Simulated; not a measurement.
Species: neutral flerovium. Configuration: [Rn] 5f14 6d10 7p2 6f2 (a chosen configuration; the ground configuration is not known).

Method: Dirac Kohn-Sham, LDA (Slater exchange, Perdew-Wang correlation), spin-unpolarised, spherical densities, point nucleus; open shells are shared between the two j in proportion to 2j + 1; computed with a radial shooting solver on a logarithmic mesh with Libxc functionals.

Energy parts (hartree):
part                        energy
total                  -49934.5810
kinetic                 75168.8317
electron-nucleus      -141969.1505
Hartree                 17573.6393
exchange-correlation     -707.9015

Orbitals (lengths in bohr, moments of r in powers of bohr; r(90%) holds 90 % of the orbital's charge):
orbital	occ.	eigenvalue (hartree)	<r^2>	<r>	<1/r>	r(90%)
1s1/2	2	-7454.144	0.0001295	0.009367	203.2	0.0180
2s1/2	2	-1529.609	0.001837	0.03851	54.71	0.0626
2p1/2	2	-1481.394	0.001182	0.02984	54.19	0.0528
2p3/2	4	-1036.963	0.002336	0.04371	29.36	0.0713
3s1/2	2	-411.5165	0.01227	0.1027	18.84	0.153
3p1/2	2	-390.4340	0.01074	0.09509	18.61	0.146
3p3/2	4	-282.5265	0.01676	0.1198	11.99	0.180
3d3/2	4	-253.6596	0.01223	0.1020	11.90	0.159
3d5/2	6	-235.8254	0.01374	0.1086	10.98	0.167
4s1/2	2	-118.9304	0.05528	0.2207	7.924	0.317
4p1/2	2	-109.0560	0.05379	0.2167	7.762	0.315
4p3/2	4	-78.11972	0.07794	0.2618	5.516	0.377
4d3/2	4	-64.03470	0.07369	0.2529	5.352	0.373
4d5/2	6	-59.18986	0.08042	0.2645	5.023	0.389
4f5/2	6	-40.71585	0.06839	0.2435	4.814	0.370
4f7/2	8	-39.28172	0.07132	0.2490	4.692	0.378
5s1/2	2	-31.85297	0.2123	0.4353	3.646	0.613
5p1/2	2	-27.49882	0.2207	0.4428	3.513	0.628
5p3/2	4	-18.48708	0.3159	0.5305	2.643	0.751
5d3/2	4	-12.52446	0.3535	0.5585	2.443	0.804
5d5/2	6	-11.27927	0.3863	0.5840	2.306	0.840
5f5/2	6	-4.20520	0.5157	0.6670	1.949	1.00
5f7/2	8	-3.93403	0.5406	0.6828	1.897	1.02
6s1/2	2	-6.50359	0.8630	0.8803	1.627	1.24
6p1/2	2	-4.91934	0.9823	0.9375	1.505	1.33
6p3/2	4	-2.95489	1.513	1.163	1.136	1.65
6d3/2	4	-1.19842	2.405	1.454	0.8936	2.14
6d5/2	6	-1.03086	2.740	1.550	0.8318	2.29
6f5/2	0.857143	-0.02028	107.0	9.443	0.1362	15.1
6f7/2	1.14286	-0.02000	109.4	9.561	0.1335	15.2
7p1/2	0.666667	-0.62757	6.391	2.385	0.5385	3.45
7p3/2	1.33333	-0.38825	10.57	3.068	0.4076	4.44

The highest occupied level is 6f7/2 at -0.544 eV. Summed over all electrons, <r^2> = 286.7 bohr^2, which gives a Langevin (diamagnetic) susceptibility term of -227 x 10^-6 cm^3/mol.

Timing: the calculation behind this took 0.45 s on one thread (processor not recorded).
